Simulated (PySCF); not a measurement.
C₂H₅GeN.
Bonds: C1–Ge2, Ge2–C3, C3–N4 (triple). Hydrogens: H5, H6, H7 on C1; H8, H9 on Ge2.

The calculation used PBE0-D3(BJ)/def2-SVP geometry optimisation, gas phase (PySCF).

Question: What internal coordinates does the optimisation give?

Answer: 
| bond | length (bohr) |
| --- | --- |
| C1–Ge2 | 3.669 |
| Ge2–C3 | 3.652 |
| C3≡N4 | 2.191 |
| C1–H5, C1–H6, C1–H7 | 2.077 |
| Ge2–H8, Ge2–H9 | 2.899 |

Bonds in one row agree within 0.02 bohr and their mean is given. A selection of angles:
| angle | degrees |
| --- | --- |
| Ge2–C1–H5 | 110.1 |
| H5–C1–H6 | 108.8 |
| C1–Ge2–C3 | 107.8 |
| C1–Ge2–H8 | 112.8 |
| C3–Ge2–H8 | 105.9 |
| H8–Ge2–H9 | 111.0 |
| Ge2–C3–N4 | 178.8 |

Ge2 (germanium bonded to 2 C and 2 H) is distorted tetrahedral (angles from 105.9° to 112.8°). The 4 heavy atoms lie in one plane (0.001 Å rms).

Point group: Cs (every atom within 0.08 Å of its image). No frequency check.

Run time: the PBE0-D3(BJ)/def2-SVP geometry optimisation behind this (9 atoms in its input) took 23 s on one thread of Arm Neoverse V1, with a peak memory of 0.41 GiB. The host was shared with other jobs, which can slow a run.
